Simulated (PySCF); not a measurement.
TDDFT excited states: C4H9OPS

Compound: C4H9OPS.
SMILES: `[P@@H](CSC)(C=C)=O`

Computed, not measured: TDDFT CAM-B3LYP/def2-SVPD, vertical, gas phase, core orbitals frozen in the response (PySCF 2.14.0, density-fitted response routines). One conformer (not necessarily the lowest) at the GFN2-xTB geometry, without solvent, vibrations or thermal averaging. Torsions of this conformer, `[CH2:1]=[CH:2][P@H:3](=[O:4])[CH2:5][S:6][CH3:7]`: C1–C2–P3–O4 3°, C2–P3–C5–S6 -164°, P3–C5–S6–C7 -78°.

Task: What does the calculation give for the low-lying excited states?

Result: 

```tsv
state	E (eV)	E (kJ/mol)	λ (nm)	f	|μ| (D)	main configurations (H = HOMO, L = LUMO)
S1	5.17	499	239.6	0.010	0.72	H→L (55%), H→L+1 (19%)
S2	5.83	563	212.6	0.016	0.85	H→L+1 (36%), H→L (29%), H-2→L (12%)
S3	6.12	590	202.7	0.029	1.12	H→L+3 (48%), H→L+2 (31%), H→L+1 (11%)
S4	6.39	616	194.1	0.0053	0.47	H-1→L (49%), H-2→L (29%)
S5	6.58	634	188.6	0.034	1.16	H→L+4 (47%), H-1→L (20%), H→L+2 (13%)
S6	6.80	656	182.4	0.0039	0.39	H→L+4 (36%), H→L+2 (12%), H-2→L (9%)
S7	6.84	660	181.3	0.012	0.68	H-2→L (39%), H-1→L (17%), H→L+3 (12%)
S8	6.98	674	177.5	0.0018	0.26	H→L+5 (53%), H→L+7 (12%)
```

Triplets, Tamm–Dancoff:

```csv
state,E (eV),λ (nm),"main configurations (H = HOMO, L = LUMO)"
T1,4.36,284.2,H-3→L (74%)
T2,4.78,259.4,"H→L (40%), H→L+1 (19%), H→L+2 (8%)"
T3,5.48,226.2,"H→L+1 (28%), H→L (23%), H→L+5 (9%)"
```

The lowest singlet lies at 5.17 eV (240 nm, ultraviolet) and is weak; its leading configuration is HOMO→LUMO (55%). The most intense listed level is S5 at 6.58 eV (189 nm, f = 0.034), 1.40 eV above S1. Löwdin shares by element: HOMO sulfur 63%, carbon 19% or more, phosphorus 5%; LUMO carbon 62% or more, phosphorus 9%, sulfur 6% (atoms not listed hold the other 23%). Orbital energies (eV): HOMO-3 -9.98, HOMO-2 -9.61, HOMO-1 -9.52, HOMO -7.82, LUMO 0.16, LUMO+1 1.14, LUMO+2 1.34. The oscillator strengths of these states sum to 0.112; summed over the whole spectrum of an exact calculation they would give the number of electrons, 72 (Thomas–Reiche–Kuhn). Weighted by f, the mean energy of these states is 6.26 eV. Only the lowest 8 singlets were computed, as vertical energies without vibronic structure.

Run time: the TDDFT CAM-B3LYP/def2-SVPD run behind this (16 atoms in its input) needed 50 s (wall time) on one thread of Arm Neoverse V1, with a peak memory of 1.1 GiB. The host was shared, so the time is rough.
